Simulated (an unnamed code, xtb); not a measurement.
One start, two levels: Cl3H5Si3 (intended: SMILES Cl[SiH2][SiH2][SiH](Cl)Cl), bond Cl1-Si2 stretched by 0.9 A.

```xyz
11

Cl    -0.5820    -3.5467     0.1830
Si    -0.0803    -0.9666     1.6154
Si     0.8903     0.4751     0.2156
Si    -0.4464     0.7829    -1.5444
Cl     0.4301     2.1629    -2.8516
Cl    -2.2958     1.5128    -0.8893
H      0.8021    -1.2036     2.7673
H     -1.3592    -0.4066     2.0767
H      2.1791    -0.0688    -0.2368
H      1.1039     1.7584     0.9004
H     -0.6420    -0.4997    -2.2364
```
Charge 0, spin multiplicity 1.

With GFN2-xTB (xtb 6.7.1) the first stationary point (very flat minimum (lowest mode 10 cm⁻¹; its symmetry is not resolved)) lies 221.5 kJ/mol below the start; the intended bonds are there; point group C1.

**Question.** What does PBE0/def2-TZVP, restricted in the unnamed code give from the same start?

**Answer.** The same connectivity: the first stationary point (very flat minimum (lowest mode 17 cm⁻¹; its symmetry is not resolved)) lies 262.2 kJ/mol below the start; the intended bonds are there; point group C1.
Distances (Å): Cl1–Si2 2.064, Si2–Si3 2.342, Si2–H7 1.484, Si2–H8 1.483, Si3–Si4 2.338, Si3–H9 1.488, Si3–H10 1.489, Si4–Cl5 2.053, Si4–Cl6 2.054, Si4–H11 1.479; angles (°): Cl1–Si2–Si3 108.0, Cl1–Si2–H7 107.9, Cl1–Si2–H8 108.1, Si3–Si2–H7 111.8, Si3–Si2–H8 111.5, H7–Si2–H8 109.4, Si2–Si3–Si4 109.8, Si2–Si3–H9 109.8, Si2–Si3–H10 110.2, Si4–Si3–H9 109.1, Si4–Si3–H10 108.2, H9–Si3–H10 109.6, Si3–Si4–Cl5 109.9, Si3–Si4–Cl6 108.4 (the first ones only).  Bonds are judged by distance (1.2 times the sum of covalent radii, 1.32 for bridging hydrogen, 1.5 where pieces are held stiffly; atoms across a flat four-ring of two O, N, S or halogen bridges, and doubly bridged s-block atoms, are not joined).
